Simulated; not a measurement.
Results of a calculation; reference values are marked as such.
Sc II, configuration [Ar] 3d0.5 4s1.5 (fractional occupations, a model configuration).

Level of theory: Dirac Kohn-Sham, PBEsol, spin-unpolarised, spherical densities, finite nucleus; open shells fill j = l - 1/2 first; Fermi nuclear charge, rms radius 3.5459 fm (a radial shooting solver on a logarithmic mesh with Libxc functionals).

Energy parts (hartree):
total: -762.88172
kinetic: 769.50504
electron-nucleus: -1807.39734
Hartree: 312.70349
exchange-correlation: -37.69290

Orbitals (lengths in bohr, moments of r in powers of bohr; <r^-3> diverges for s and p1/2; r(90%) holds 90 % of the orbital's charge):
orbital,occ.,eigenvalue (hartree),<r^-3>,<1/r>,r(90%)
1s1/2,2,-161.7214,-,20.75,0.131
2s1/2,2,-17.77487,-,4.302,0.535
2p1/2,2,-14.73739,-,4.232,0.505
2p3/2,4,-14.56719,219.6,4.183,0.508
3s1/2,2,-2.36968,-,1.314,1.60
3p1/2,2,-1.59378,-,1.192,1.77
3p3/2,4,-1.57460,24.90,1.182,1.78
3d3/2,0.5,-0.44027,1.660,0.8427,2.74
3d5/2,0,-0.43891,1.644,0.8408,2.74
4s1/2,1.5,-0.38626,-,0.4002,4.78
4p1/2,0,-0.25376,-,0.3289,5.81
4p3/2,0,-0.25215,2.097,0.3272,5.84

The highest occupied level is 4s1/2 at -10.511 eV. The configuration is held as typed, so some empty levels lie below it. Summed over all electrons, <r^2> = 32.73 bohr^2, which gives a Langevin (diamagnetic) susceptibility term of -25.9 x 10^-6 cm^3/mol. The electron density at the nucleus is 7243 e/bohr^3.

Timing: the run behind this took 0.13 s (wall time) on one thread (processor not recorded).
